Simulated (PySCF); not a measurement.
## Broadened absorption spectrum of C6H11P

Species: C6H11P.
Atom-mapped SMILES: `[CH:1]#[C:2][P:3]([CH3:4])[CH2:5][CH2:6][CH3:7]` (hydrogens: H8 on C1; H9, H10, H11 on C4; H12, H13 on C5; H14, H15 on C6; H16, H17, H18 on C7)

The calculation used PySCF, TDDFT PBE0/def2-SVPD, vertical, gas phase, core orbitals frozen in the response. Isolated species at its GFN2-xTB geometry (one conformer only). Torsions of this conformer, `[CH:1]#[C:2][P:3]([CH3:4])[CH2:5][CH2:6][CH3:7]`: C2–P3–C5–C6 74°, P3–C5–C6–C7 180°.

Computed states:

```csv
state,E (eV),f
S1,5.35,0.024
S2,5.85,0.085
S3,6.52,0.020
S4,6.64,0.028
S5,6.84,0.055
S6,7.02,0.101
S7,7.06,0.0079
S8,7.25,0.117
```

Each state is given a Gaussian of 0.5 eV full width at half maximum, with ε(max) = 2.175×10⁸ f / Δν̃ (Δν̃ the width in cm⁻¹). The width is an assumption, not a result. The curve ends short of the highest state used, and states not computed would add to its high-energy end.

Problem. Give the broadened spectrum and its maxima.

Solution. 
| λ (nm) | ε (L mol⁻¹ cm⁻¹) |
| --- | --- |
| 186.5 | 5683 |
| 190.1 | 3727 |
| 193.7 | 2323 |
| 197.4 | 1660 |
| 201.0 | 1967 |
| 204.6 | 3018 |
| 208.2 | 4155 |
| 211.8 | 4667 |
| 215.4 | 4326 |
| 219.0 | 3476 |
| 222.6 | 2630 |
| 226.3 | 2046 |
| 229.9 | 1715 |
| 233.5 | 1459 |
| 237.1 | 1178 |
| 240.7 | 867 |
| 244.3 | 576 |
| 247.9 | 345 |
| 251.5 | 187 |
| 255.1 | 93 |
| 258.8 | 41 |
| 262.4 | 17 |
| 266.0 | 7 |
| 269.6 | 3 |

Maxima: 212 nm (5.85 eV), ε about 4700, made up of S2 (98%) (ε in L mol⁻¹ cm⁻¹; maxima over ε = 5, shares over 10%). At its high-energy end, 6.65 eV, the curve is still rising (ε about 5700, from S3, S4, S5 and S6).

Problem. Coming from long wavelengths, where does ε first pass 100 L mol⁻¹ cm⁻¹?

Solution. At about 255 nm (4.87 eV), 0.48 eV below S1.

Problem. On this curve, what absorbance would a 10⁻³ mol/L sample give at 222 nm over a 1 cm path?

Solution. 222 nm is 5.585 eV, where ε is about 2800 L mol⁻¹ cm⁻¹, so A = ε c l ≈ 2.8 (Beer–Lambert, with the gas-phase spectrum and the assumed width).

Problem. Does any computed singlet lie in the visible range?

Solution. No computed singlet lies in the visible range (380 to 750 nm); the lowest, at 232 nm, stands 2.09 eV above its violet end (3.26 eV).

The TDDFT PBE0/def2-SVPD run behind this (18 atoms in its input) took 2.4 min of wall time on one thread (processor not recorded).
